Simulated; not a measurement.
Ta(NSiMe3)(OH)3 (C₃H₁₂NO₃SiTa), relaxed as a triplet with UKS PBE0-D4/def2-SVP, starting from the PBE0-D4/def2-SVP geometry of the neutral singlet. Force threshold 0.03 eV/Å.

In the def2 sets Ta takes a core potential; there is no spin–orbit coupling. The relaxation made no stability test and no search for a lower SCF solution. At PBE0-D4/def2-SVP a singlet of charge 0 lies 3.27 eV below the triplet, each at its own geometry.

Start:

```xyz
21

Ta   -0.8705    2.3772    0.3769
N    -0.2571    0.7265    0.1052
Si    0.3308   -0.8936   -0.1456
C    -1.1183   -2.0130   -0.5773
C     1.1565   -1.4989    1.4327
C     1.5758   -0.8892   -1.5558
H    -1.6306   -1.6552   -1.4844
H    -0.7865   -3.0480   -0.7599
H    -1.8555   -2.0334    0.2409
H     1.5247   -2.5319    1.3234
H     2.0142   -0.8601    1.6968
H     0.4479   -1.4780    2.2758
H     1.1082   -0.5445   -2.4917
H     2.4178   -0.2157   -1.3311
H     1.9846   -1.8973   -1.7330
O    -2.6497    2.2632    1.0672
H    -3.2393    1.5379    1.2841
O    -0.8660    3.3149   -1.2892
H    -0.6172    3.0855   -2.1871
O     0.2712    3.2554    1.6341
H     1.0590    2.9980    2.1177
```

Question: Estimate the energy that the relaxation releases and the steps that it takes.

Answer: 1.95 eV, in 47 steps; 8.9 min on 4 threads of Arm Neoverse V1 on a shared host. No frequencies were taken in this run, so the end may be a saddle point.

Question: Does the start keep its bonding?

Answer: By distances, no bond broke or formed. The bond that changes most is Ta1–N2, from 1.78 to 1.99 Å (atoms count from 1).

Question: Predict the relaxed structure.

Answer: 
Cartesian coordinates in Å:
```
Ta -1.0472 2.3071 0.4815
N 0.1552 0.8371 -0.1075
Si 0.5167 -0.8678 -0.2832
C -1.0454 -1.8563 -0.6322
C 1.2625 -1.3692 1.3723
C 1.7556 -1.1128 -1.6737
H -1.5276 -1.5123 -1.5610
H -0.8241 -2.9301 -0.7445
H -1.7709 -1.7383 0.1880
H 1.5167 -2.4416 1.3606
H 2.1807 -0.7995 1.5802
H 0.5532 -1.1903 2.1945
H 1.3380 -0.7745 -2.6350
H 2.6750 -0.5381 -1.4835
H 2.0265 -2.1758 -1.7791
O -2.7996 2.6426 1.1673
H -3.6123 2.2173 1.4430
O -1.3178 2.8479 -1.3321
H -0.8009 3.2279 -2.0452
O -0.0558 2.4763 2.1080
H 0.8214 2.7505 2.3816
```
Bond lengths: 3 × C–Si 1.88 Å; 3 × O–Ta 1.91 Å; 1 × N–Ta 1.99 Å; 1 × N–Si 1.75 Å; 9 × C–H 1.10 Å; 3 × H–O 0.96 Å.
